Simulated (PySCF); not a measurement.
Species: Ga(OCMe2)F3, C3H6F3GaO.
Z-matrix (Å and degrees, PBE0-D3(BJ)/def2-SVP geometry), rows numbered from 1:
```
Ga
O   1  1.9984
C   2  1.2365  1  123.88
C   3  1.4855  2  118.65  1   179.89
C   3  1.4852  2  121.29  1    -0.09
H   4  1.1015  3  109.37  2   123.93
H   4  1.1024  3  108.96  2  -120.19
H   4  1.0959  3  111.02  2     1.56
H   5  1.1038  3  107.94  2    56.21
H   5  1.1040  3  107.72  2   -56.92
H   5  1.0955  3  113.15  2   179.75
F   1  1.7619  2   98.58  3    57.62
F   1  1.7620  2   98.37  3   -57.02
F   1  1.7414  2  104.73  3   179.76
```

The closed-shell ground state was solved at several levels (PySCF, density fitting, gas phase). The calculation is non-relativistic and has no spin–orbit coupling, an omission that weighs most on gallium.

```csv
level,basis functions,HOMO (eV),LUMO (eV),gap (eV),dipole (D)
PBE/pcSseg-1 (pcSseg-2 on Ga),212,-8.01,-3.54,4.47,7.44
B3LYP/pcSseg-1 (pcSseg-2 on Ga),212,-9.49,-2.73,6.76,7.64
PBE0/pcSseg-1 (pcSseg-2 on Ga),212,-9.76,-2.48,7.28,7.67
PBE0/def2-SVPD,238,-9.83,-2.55,7.28,7.75
```

Problem. Estimate the row for PBE/pcJ-1 (pcSseg-1 on Ga), a basis of 290 functions; the other rows only guide the guess.

Solution. HOMO -7.98 eV, LUMO -3.52 eV, gap 4.46 eV, dipole 7.37 D.

Problem. In the pcSseg-1 (pcSseg-2 on Ga) basis, how does the gap go with the fixed share of exact exchange?

Solution. PBE (0 %) 4.47 eV; B3LYP (20 %) 6.76 eV; PBE0 (25 %) 7.28 eV. Each rise in the share widens the gap here.

Problem. How far do the dipole and the HOMO energy spread over the levels?

Solution. The dipole runs from 7.37 to 7.75 D (mean 7.57 D) and the HOMO from -9.83 to -7.98 eV.

One conformer stands for the species.

Wall time of the runs with 14 atoms in the input: B3LYP/pcSseg-1 Ga:pcSseg-2 NMR shielding, 32 s; PBE0/pcSseg-1 Ga:pcSseg-2 NMR shielding, 42 s; PBE/pcSseg-1 Ga:pcSseg-2 NMR shielding, 44 s; PBE/pcJ-1 Ga:pcSseg-1 indirect spin-spin coupling, 63 s; TDDFT PBE0/def2-SVPD, 6.3 min. They ran on one thread of Arm Neoverse V1. The times give a sense of scale, and aren't a controlled comparison. The hosts were shared, so the times are rough.
